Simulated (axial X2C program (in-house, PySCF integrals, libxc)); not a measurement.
# Excited states of ThS by EOM-EE-CCSD

Calculated with an in-house all-electron X2C program for linear molecules (integrals from PySCF): two-component X2C with atomic mean-field Coulomb and Gaunt terms, Gaussian nuclei, basis Th dyall-cv3z, S dyall-av3z with contracted cores.

R = 2.333 Å (near the PBE0 minimum at charge 0 of the determinant lowest at the starting distance; the state shown can have its own minimum elsewhere).

Hartree–Fock spinors of ThS (one of each Kramers pair; a window near the gap, which can cut inner shells):

```tsv
ω	occupied	ε (eV)	character
3/2	yes	-27.92	95% Th p
1/2	yes	-22.06	57% S s, 17% Th p, 12% Th d
1/2	yes	-10.21	66% S p, 20% Th d, 4% Th f
1/2	yes	-9.86	64% S p, 20% Th d, 9% Th f
3/2	yes	-9.76	64% S p, 20% Th d, 9% Th f
1/2	yes	-6.15	63% Th s, 14% Th d, 8% Th p
1/2	no	-0.03	72% Th p, 22% Th d, 4% S p
3/2	no	0.21	78% Th p, 17% Th d, 4% S p
1/2	no	0.33	68% Th p, 18% Th d, 8% Th s
3/2	no	0.56	94% Th d, 3% S d
5/2	no	0.70	95% Th d, 3% S d
1/2	no	1.37	41% Th s, 38% Th p, 11% Th d
```

Vertical excitation energies from the closed-shell determinant state of ThS:

```tsv
Ω	excitation (eV)	cm⁻¹	hole of the leading pair	particle of the leading pair	weight of the pair (for Ω = 0 its time-reversed partner can hold as much again)	singles weight
1	0.452	3648	61% Th sσ, 16% Th dσ, 8% Th pσ	95% Th dδ	0.96	0.97
2	0.603	4866	62% Th sσ, 15% Th dσ, 8% Th pσ	94% Th dδ	0.69	0.96
3	0.858	6923	62% Th sσ, 15% Th dσ, 8% Th pσ	96% Th dδ	0.97	0.97
```

This point took 84 s on 1 thread of Arm Neoverse V2 (shared host).

Reference electrons by ω block (each with its −ω partner): 1/2: 32, 3/2: 15, 5/2: 5, 7/2: 1. 18 electrons of ThS correlated (inner shells frozen), 84 natural virtual spinors (a truncated set); levels can be off by some tenths of an eV. Roots sought by Ω: (0: 5, 1: 4, 2: 3, 3: 1); the list ends where they run out and leaves out roots under 60 % singles weight. The solver can skip a root, and states that need a further excitation, which the method places far too high, are missing though they may lie low or lowest. T1 of the reference 0.025 (Lee–Taylor). Some roots did not converge and are left out. Number of frozen shells: Th 5 s, 4 p, 3 d, 1 f; S 2 s, 1 p. Large amplitudes in the reference (orbital relaxation or multireference character) lower the reliability.
